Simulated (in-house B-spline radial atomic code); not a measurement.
Bk3+: [Rn] 5f8

All numbers are computed (Dirac-Kohn-Sham LDA PW92, spherical fractional occupations; Fermi nucleus of rms radius 5.81532 fm) with a B-spline radial code for spherical atoms, not measured.

Z_r = [3n² - l(l+1)]/(2<r>); Z_e = n√(-2ε); the last column is Slater's effective charge. Values are occupation-weighted means over j. An effective charge above Z reflects the relativistic contraction of the inner shells.

```json
{"shell": "1s", "electrons": "2", "ε (eV)": "-131630", "<r> (bohr)": "0.01261", "Z_r": "118.92", "Z_e": "98.36", "Slater": "96.70"}
{"shell": "2s", "electrons": "2", "ε (eV)": "-25117", "<r> (bohr)": "0.05206", "Z_r": "115.26", "Z_e": "85.93", "Slater": "92.85"}
{"shell": "2p", "electrons": "6", "ε (eV)": "-20978", "<r> (bohr)": "0.04907", "Z_r": "101.90", "Z_e": "78.53", "Slater": "92.85"}
{"shell": "3s", "electrons": "2", "ε (eV)": "-6468", "<r> (bohr)": "0.1359", "Z_r": "99.36", "Z_e": "65.41", "Slater": "85.75"}
{"shell": "3p", "electrons": "6", "ε (eV)": "-5311.8", "<r> (bohr)": "0.1402", "Z_r": "89.17", "Z_e": "59.28", "Slater": "85.75"}
{"shell": "3d", "electrons": "10", "ε (eV)": "-4181.2", "<r> (bohr)": "0.1295", "Z_r": "81.09", "Z_e": "52.59", "Slater": "75.85"}
{"shell": "4s", "electrons": "2", "ε (eV)": "-1718", "<r> (bohr)": "0.2939", "Z_r": "81.67", "Z_e": "44.95", "Slater": "69.25"}
{"shell": "4p", "electrons": "6", "ε (eV)": "-1334.6", "<r> (bohr)": "0.3164", "Z_r": "72.70", "Z_e": "39.62", "Slater": "69.25"}
{"shell": "4d", "electrons": "10", "ε (eV)": "-917.17", "<r> (bohr)": "0.3302", "Z_r": "63.60", "Z_e": "32.84", "Slater": "57.85"}
{"shell": "4f", "electrons": "14", "ε (eV)": "-517.32", "<r> (bohr)": "0.322", "Z_r": "55.89", "Z_e": "24.66", "Slater": "46.45"}
{"shell": "5s", "electrons": "2", "ε (eV)": "-412.42", "<r> (bohr)": "0.6015", "Z_r": "62.34", "Z_e": "27.53", "Slater": "39.35"}
{"shell": "5p", "electrons": "6", "ε (eV)": "-288.42", "<r> (bohr)": "0.6748", "Z_r": "54.09", "Z_e": "23.02", "Slater": "39.35"}
{"shell": "5d", "electrons": "10", "ε (eV)": "-150.08", "<r> (bohr)": "0.7892", "Z_r": "43.71", "Z_e": "16.61", "Slater": "25.85"}
{"shell": "6s", "electrons": "2", "ε (eV)": "-82.163", "<r> (bohr)": "1.316", "Z_r": "41.03", "Z_e": "14.74", "Slater": "12.45"}
{"shell": "6p", "electrons": "6", "ε (eV)": "-52.059", "<r> (bohr)": "1.613", "Z_r": "32.86", "Z_e": "11.74", "Slater": "12.45"}
{"shell": "5f", "electrons": "8", "ε (eV)": "-31.787", "<r> (bohr)": "1.166", "Z_r": "27.02", "Z_e": "7.64", "Slater": "16.55"}
```

The least bound orbital is 5f7/2 at -31.11 eV, while the most diffuse is 6p3/2 (<r> = 1.691 bohr against 1.179 bohr): energy order and size order differ.

Spin-orbit splittings of the orbital energies (j = l + 1/2 above j = l - 1/2 when positive): 2p 4991 eV, 3p 1166 eV, 3d 229.3 eV, 4p 312.3 eV, 4d 56.34 eV, 4f 15.33 eV, 5p 79.15 eV, 5d 11.81 eV, 6p 13.1 eV, 5f 1.584 eV.

For the 1s electron the small component carries 14.4 % of the norm, the zero-frequency Breit interaction raises the level by 615.9 eV, self-energy by 435.5 eV, and vacuum polarisation lowers it by 117.7 eV.

The calculation behind this took 3 s of wall time on one thread (processor not recorded).
